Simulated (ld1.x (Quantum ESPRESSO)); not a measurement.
## Configuration tests for rubidium (TM)

| Quantity | Value |
| --- | --- |
| Element | Rb |
| Generator | ld1.x (Quantum ESPRESSO) 7.5 |
| Type | norm-conserving Troullier–Martins (Kleinman–Bylander form) |
| Functional | LDA (PZ) |
| Relativity | scalar-relativistic |
| Frozen core | [Ar] 3d10 |
| Valence charge | 9 |
| Reference configuration | 4s2 4p6 5s1 5p0 |
| Partial waves | 4p (bound): rc 1.75 bohr; 4d channel at 0.1 Ry: rc 2.35 bohr; 4s (bound): rc 2.50 bohr |
| Local potential | the s channel |
| Core correction | a·sin(br)/r model core, default radius (core density twice the valence density) |

Occupied shells without a wave of their own: 5s. They enter only through the test configuration that unscreens the potential, and ld1.x also counts them in the model core charge.

Energies are relative to the spin-unpolarised reference configuration 4s2 4p6 5s1 5p0; without spin polarisation the order of configurations can differ from experiment. Spin-polarised rows fill each open shell by Hund’s rule, majority spin first. The frozen-core shift is the all-electron ΔE with the core orbitals held at their reference shape minus the fully relaxed ΔE.

ld1.x takes every shell without a wave as core, so the model core holds the 5s electrons as well and exchange and correlation see them twice. This cancels in the reference configuration, but the file is broken for other ones, and its errors say nothing about a proper core correction.

```json
{"valence configuration": "4s2 4p6 5s0 5p0", "charge": "+1", "ΔE all-electron (eV)": "4.277", "error AE − PS (meV)": "-969", "frozen-core shift (meV)": "+0.1"}
{"valence configuration": "4s2 4p6 5s0.5 5p0", "charge": "+0.5", "ΔE all-electron (eV)": "1.659", "error AE − PS (meV)": "-336", "frozen-core shift (meV)": "+0.1"}
{"valence configuration": "4s2 4p6 5s0 5p1", "charge": "0", "ΔE all-electron (eV)": "1.620", "error AE − PS (meV)": "-524", "frozen-core shift (meV)": "-0.1"}
{"valence configuration": "4s1 4p6 5s1 5p0", "charge": "+1", "ΔE all-electron (eV)": "37.836", "error AE − PS (meV)": "+68", "frozen-core shift (meV)": "+16"}
{"valence configuration": "4s2 4p5 5s1 5p0", "charge": "+1", "ΔE all-electron (eV)": "21.238", "error AE − PS (meV)": "+116", "frozen-core shift (meV)": "+7.9"}
{"valence configuration": "4s2 4p6 5s1 5p0 (spin-polarised)", "charge": "0", "ΔE all-electron (eV)": "-0.125", "error AE − PS (meV)": "-34", "frozen-core shift (meV)": "0.0"}
{"valence configuration": "4s2 4p6 5s0.5 5p0 (spin-polarised)", "charge": "+0.5", "ΔE all-electron (eV)": "1.616", "error AE − PS (meV)": "-352", "frozen-core shift (meV)": "0.0"}
```

A variational frozen-core shift is positive and of second order in the change. This column holds negative values, so the frozen-core run of ld1.x carries numerical noise or an error of first order here, and the column gives no more than the rough size of the effect.

The potential misses its own reference levels by up to 0.5 eV.

Run time: the calculation behind this took 2.4 s on one thread (processor not recorded).
